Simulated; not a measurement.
Input (B3LYP-D3(BJ)/def2-TZVP):

Input:
```yaml
crystal:
  periodic: [false, false, false]
  atoms:
    - {symbol: Si, position_ang: [-0.35687579, -0.26221985, 0.03502968]}
    - {symbol: O, position_ang: [-0.60981641, 1.22959128, -0.02027892]}
    - {symbol: H, position_ang: [0.93207984, -0.93387717, 0.03138423]}
basis:
  gaussian:
    orbitals: def2-TZVP
hamiltonian:
  xc: b3lyp
  dispersion: d3bj
total_charge: -1
relax: {f_tol: 0.002, max_steps: 150}
```

Output:

```
WARN dft: RAYON_NUM_THREADS=1 ignored (pool sized by the plan → 1); use --threads N
Functional definition: B3LYP
integrals: 0.01 GiB planned
456 factors; their error is unknown
mean field: 0.15 GiB planned
mean field evaluation 1: about -9941.8881 eV, gradient 1.2e1 eV
mean field evaluation 2: about -9941.5904 eV, gradient 1.9e1 eV
mean field evaluation 4: about -9942.3106 eV, gradient 4.2e-1 eV
mean field evaluation 8: about -9942.3416 eV, gradient 8.9e-2 eV
mean field -9942.34161526 eV, -365.3743151996 hartree, gradient 6.1e-5 eV, S^2 0.000000; 0 other end points of the search recorded, 0 dependent functions left out
the calculation of the forces begins
reference -9942.34179724 eV, -365.3743218871 hartree; 12, 12 occupied and 62, 62 virtual orbitals, 456 factors
relax step   1: F+E_penalty+E_count = -9942.39995303 eV  Δ(F+E_penalty+E_count) = +0.000e0 eV  max|allowed force component| = 3.695e0 eV/Å  Δτ_max = 0.0000 Å  (25 SCF iters, accepted)
these checks for a lower state are left out or cut short: starts, cluster_reference, orbital_swaps, neighbouring_geometries, increment
integrals: 0.01 GiB planned
456 factors; their error is unknown
mean field: 0.15 GiB planned
mean field evaluation 16: about -9942.6127 eV, gradient 1.1e1 eV
mean field -9942.91125147 eV, -365.3952489441 hartree, gradient 2.1e-5 eV, S^2 0.000000; 0 other end points of the search recorded, 0 dependent functions left out
the calculation of the forces begins
reference -9942.91143395 eV, -365.3952556503 hartree; 12, 12 occupied and 62, 62 virtual orbitals, 456 factors
relax step   2: F+E_penalty+E_count = -9942.96993316 eV  Δ(F+E_penalty+E_count) = -5.700e-1 eV  max|allowed force component| = 1.272e0 eV/Å  Δτ_max = 0.1397 Å  (34 SCF iters, accepted)
these checks for a lower state are left out or cut short: starts, cluster_reference, orbital_swaps, neighbouring_geometries, increment
integrals: 0.01 GiB planned
456 factors; their error is unknown
mean field: 0.15 GiB planned
mean field evaluation 32: about -9942.9535 eV, gradient 1.2e-5 eV
mean field -9942.95351148 eV, -365.3968019709 hartree, gradient 1.2e-5 eV, S^2 0.000000; 0 other end points of the search recorded, 0 dependent functions left out
the calculation of the forces begins
reference -9942.95369992 eV, -365.3968088960 hartree; 12, 12 occupied and 62, 62 virtual orbitals, 456 factors
relax step   3: F+E_penalty+E_count = -9943.01280946 eV  Δ(F+E_penalty+E_count) = -4.288e-2 eV  max|allowed force component| = 4.840e-1 eV/Å  Δτ_max = 0.1044 Å  (29 SCF iters, accepted)
these checks for a lower state are left out or cut short: starts, cluster_reference, orbital_swaps, neighbouring_geometries, increment
integrals: 0.01 GiB planned
456 factors; their error is unknown
mean field: 0.15 GiB planned
mean field -9942.97904243 eV, -365.3977402162 hartree, gradient 2.0e-5 eV, S^2 0.000000; 0 other end points of the search recorded, 0 dependent functions left out
the calculation of the forces begins
reference -9942.97922922 eV, -365.3977470806 hartree; 12, 12 occupied and 62, 62 virtual orbitals, 456 factors
relax step   4: F+E_penalty+E_count = -9943.03810192 eV  Δ(F+E_penalty+E_count) = -2.529e-2 eV  max|allowed force component| = 1.911e-1 eV/Å  Δτ_max = 0.0569 Å  (28 SCF iters, accepted)
these checks for a lower state are left out or cut short: starts, cluster_reference, orbital_swaps, neighbouring_geometries, increment
integrals: 0.01 GiB planned
456 factors; their error is unknown
mean field: 0.14 GiB planned
mean field -9942.97981978 eV, -365.3977687832 hartree, gradient 2.2e-5 eV, S^2 0.000000; 0 other end points of the search recorded, 0 dependent functions left out
the calculation of the forces begins
reference -9942.98000688 eV, -365.3977756589 hartree; 12, 12 occupied and 62, 62 virtual orbitals, 456 factors
relax step   5: F+E_penalty+E_count = -9943.03893622 eV  Δ(F+E_penalty+E_count) = -8.343e-4 eV  max|allowed force component| = 1.087e-1 eV/Å  Δτ_max = 0.0055 Å  (29 SCF iters, accepted)
these checks for a lower state are left out or cut short: starts, cluster_reference, orbital_swaps, neighbouring_geometries, increment
integrals: 0.01 GiB planned
456 factors; their error is unknown
mean field: 0.15 GiB planned
mean field -9942.97998029 eV, -365.3977746817 hartree, gradient 2.2e-5 eV, S^2 0.000000; 0 other end points of the search recorded, 0 dependent functions left out
the calculation of the forces begins
reference -9942.98016747 eV, -365.3977815606 hartree; 12, 12 occupied and 62, 62 virtual orbitals, 456 factors
relax step   6: F+E_penalty+E_count = -9943.03913505 eV  Δ(F+E_penalty+E_count) = -1.988e-4 eV  max|allowed force component| = 1.323e-3 eV/Å  Δτ_max = 0.0025 Å  (29 SCF iters, accepted)
integrals: 0.01 GiB planned
456 factors; their error is unknown
mean field: 0.15 GiB planned
mean field evaluation 64: about -9942.9504 eV, gradient 1.5e-1 eV
mean field -9942.97998029 eV, -365.3977746817 hartree, gradient 2.2e-5 eV, S^2 0.000000; 1 other end points of the search recorded, 0 dependent functions left out
the calculation of the forces begins
reference -9942.98016747 eV, -365.3977815606 hartree; 12, 12 occupied and 62, 62 virtual orbitals, 456 factors
Total energy: -9943.03932224 eV, -365.3999554580 hartree
Atom 0 at    -0.547582    -0.342720     0.042979 Å, force     0.001323     0.000991    -0.000073 eV/Å
Atom 1 at    -0.498109     1.223665    -0.022749 Å, force    -0.001179     0.000151     0.000022 eV/Å
Atom 2 at     1.011079    -0.847451     0.025905 Å, force    -0.000144    -0.001143     0.000051 eV/Å
Dipole moment:    -0.091259    -0.144517     0.008170 e Å
```
